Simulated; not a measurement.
Computed with an electronic-structure code on PBE0-D4/def2-TZVP structures; ΔE is electronic, products minus reactants. CBS: MP2 limit from def2 TZ/QZ plus the TZ coupled-cluster correction, frozen cores. Functionals use def2-TZVPP. B3LYP here is the variant with VWN-RPA as its local correlation; programs differ in this. HSE06 is defined as in plane-wave codes. Each species was taken in one conformer, which may not be the lowest.

`C[CH2][Al]([CH3])[F]` + `FC1=CC(F)C1` → `C[CH2][AlH][CH3]` + `FC1=CC(F)(F)C1`  (formal exchange of groups at the Al–F bond)

| level | ΔE (kcal/mol) | difference from CCSD(T)/CBS |
| --- | --- | --- |
| LDA (SPW92) | 52.5 | -6.5 |
| PBE-D4 | 54.9 | -4.1 |
| revPBE-D4 | 54.6 | -4.4 |
| BLYP-D4 | 57.2 | -1.8 |
| r2SCAN-D4 | 56.3 | -2.7 |
| B97M-V | 54.0 | -5.0 |
| PBE0-D4 | 55.2 | -3.8 |
| B3LYP-D4 | 57.4 | -1.6 |
| r2SCANh-D4 | 56.4 | -2.6 |
| r2SCAN0-D4 | 56.5 | -2.5 |
| HSE06-D4 | 55.1 | -3.9 |
| BHLYP-D4 | 57.6 | -1.4 |
| CAM-B3LYP-D4 | 56.9 | -2.1 |
| ωB97X-V | 55.2 | -3.8 |
| ωB97M-V | 56.0 | -3.0 |
| B2PLYP | 58.7 | -0.3 |
| PBE | 55.1 | -3.9 |
| revPBE | 55.5 | -3.5 |
| BLYP | 57.7 | -1.3 |
| r2SCAN | 56.4 | -2.6 |
| PBE0 | 55.4 | -3.6 |
| B3LYP | 57.7 | -1.3 |
| r2SCANh | 56.5 | -2.5 |
| r2SCAN0 | 56.6 | -2.4 |
| HSE06 | 55.3 | -3.7 |
| BHLYP | 57.7 | -1.3 |
| LC-ωPBE | 56.1 | -2.9 |
| RPA@PBE/def2-TZVPP | 55.8 | -3.2 |
| HF/def2-SVP | 53.3 | -5.7 |
| MP2/def2-SVP | 56.4 | -2.6 |
| CCSD/def2-SVP | 54.5 | -4.5 |
| CCSD(T)/def2-SVP | 53.9 | -5.1 |
| MP2/def2-TZVPP | 60.4 | 1.4 |
| SCS-MP2/def2-TZVPP | 59.3 | 0.3 |
| CCSD(T)/def2-TZVPP | 57.6 | -1.4 |
| MP2/def2-QZVPP | 61.4 | 2.4 |
| SCS-MP2/def2-QZVPP | 60.4 | 1.4 |
| HF/CBS(def2) | 56.5 | -2.5 |
| MP2/CBS(def2) | 61.8 | 2.8 |
| CCSD/CBS(def2) | 59.2 | 0.2 |
| CCSD(T)/CBS | 59.0 | 0 |

Largest T1 diagnostic among the species: 0.012.

Leaving LDA and LC-ωPBE aside and taking each functional with its dispersion term where it has one, the values spread over 4.7 kcal/mol, from B97M-V to B2PLYP. LDA lies −2.6 kcal/mol from PBE without D4. In def2-TZVPP, CCSD(T) changes the Hartree–Fock value by +1.7 kcal/mol (the triples alone add −0.2 kcal/mol) and MP2 changes it by +4.5 kcal/mol. At CCSD(T), def2-SVP lies −5.1 kcal/mol from the extrapolated value and def2-TZVPP −1.4 kcal/mol.

CCSD(T)/CBS has its own doubt, a few kJ/mol and more with outer-core shells, so smaller differences from it don't rank the levels.

Wall times of runs on species here (10 to 13 atoms): BLYP-D4/def2-TZVPP single point (4 runs), 1.6 to 2.4 s each; PBE0-D4/def2-TZVPP single point (4 runs), 2 to 3.4 s each; B3LYP-D4/def2-TZVPP single point (4 runs), 3.2 to 6 s each; r2SCAN0-D4/def2-TZVPP single point (4 runs), 3 to 6.5 s each; wB97M-V/def2-TZVPP single point (4 runs), 7.5 to 13 s each; CCSD(T)/def2-TZVPP single point (4 runs), 52 s to 4.1 min each. They ran on 4 threads of Arm Neoverse V2 or Intel Xeon at 2.8 GHz (where recorded). Some hosts were shared, so the times are rough. The program was a development build.
